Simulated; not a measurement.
All-electron atom: Bh IV in [Rn] 5f14 6d4.

Method: non-relativistic Kohn-Sham, OLYP, spin-polarised, spherical densities, point nucleus; open shells are filled with parallel spins first (spin-orbit coupling, left out, can overturn this in heavy ions); relativity is left out, which matters for an element this heavy; computed with a radial shooting solver on a logarithmic mesh with Libxc functionals.

Energy parts (eV):
total: -1000038.77
kinetic: 999898.03
electron-nucleus: -2369136.89
Hartree: 384732.71
exchange-correlation: -15532.62

Orbitals (lengths in bohr, moments of r in powers of bohr):
orbital  occ.  eigenvalue (eV)      <r>
1s down     1        -137493.4  0.01412
1s up       1        -137493.4  0.01412
2s up       1        -24622.45  0.05876
2s down     1        -24622.29  0.05876
2p up       3        -23945.20  0.04946
2p down     3        -23945.08  0.04946
3s up       1        -6545.456   0.1446
3s down     1        -6545.394   0.1446
3p up       3        -6202.526   0.1366
3p down     3        -6202.468   0.1366
3d up       5        -5561.981   0.1176
3d down     5        -5561.887   0.1176
4s up       1        -1810.085   0.3005
4s down     1        -1809.991   0.3005
4p up       3        -1643.236   0.2977
4p down     3        -1643.135   0.2977
4d up       5        -1329.998   0.2893
4d down     5        -1329.878   0.2893
4f up       7        -889.0435   0.2684
4f down     7        -888.9298   0.2683
5s up       1        -438.6711   0.5951
5s down     1        -438.4825   0.5952
5p up       3        -367.5864   0.6117
5p down     3        -367.4035   0.6117
5d up       5        -239.4371   0.6534
5d down     5        -239.2425   0.6532
6s up       1         -87.7157    1.296
6s down     1         -85.6145    1.285
5f up       7         -79.8263   0.7871
5f down     7         -79.4060   0.7827
6p up       3         -66.1207    1.419
6p down     3         -63.6438    1.408
6d up       4         -33.4105    1.832
6d down     0         -30.7146    1.884

The highest occupied level is 6d up at -33.411 eV. The density falls to 0.001 e/bohr^3 at r = 3.56 bohr.

The calculation behind this took 0.36 s on one thread (processor not recorded).
